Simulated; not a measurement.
The iron ion Fe22+, configuration [He] 2s2 (the NIST ground configuration). All-electron calculation, non-relativistic Kohn-Sham, exchange-only PBE, spin-polarised, spherical densities, point nucleus. Program: a radial shooting solver on a logarithmic mesh with Libxc functionals.

Normalised radial functions P(r) = r R(r), r in bohr:

r	1s
0.003129	0.7540
0.003444	0.8232
0.003791	0.8980
0.004173	0.9787
0.004593	1.0656
0.005056	1.1589
0.005566	1.2589
0.006127	1.3657
0.006744	1.4794
0.007423	1.6000
0.008171	1.7273
0.008995	1.8611
0.009901	2.0009
0.0109	2.1462
0.012	2.2961
0.01321	2.4494
0.01454	2.6048
0.016	2.7604
0.01761	2.9143
0.01939	3.0638
0.02134	3.2063
0.02349	3.3384
0.02586	3.4568
0.02846	3.5576
0.03133	3.6368
0.03449	3.6904
0.03796	3.7146
0.04212	3.7034
0.04637	3.6555
0.05104	3.5693
0.05618	3.4438
0.06185	3.2794
0.06808	3.0783
0.07494	2.8443
0.08249	2.5827
0.0908	2.3008
0.09995	2.0071
0.11	1.7109
0.1211	1.4217
0.1333	1.1490
0.1467	0.9006
0.1615	0.6827
0.1778	0.4987
0.1957	0.3498
0.2154	0.2345
0.2371	0.1497
0.261	0.0905
0.2873	0.0515
0.3163	0.0275
0.3482	0.0136
0.3832	0.0062
0.4218	0.0026
0.4643	0.0010
0.5111	0.0003
0.5626	0.0001
0.6193	0.0000
0.6817	0.0000
0.7504	0.0000
0.826	0.0000

1s: eigenvalue -8323.8 eV, 0 radial nodes, <r> = 0.0588 bohr, 90 % of the charge inside 0.105 bohr.

Cost: the run behind this took 0.04 s of wall time on one thread (processor not recorded).
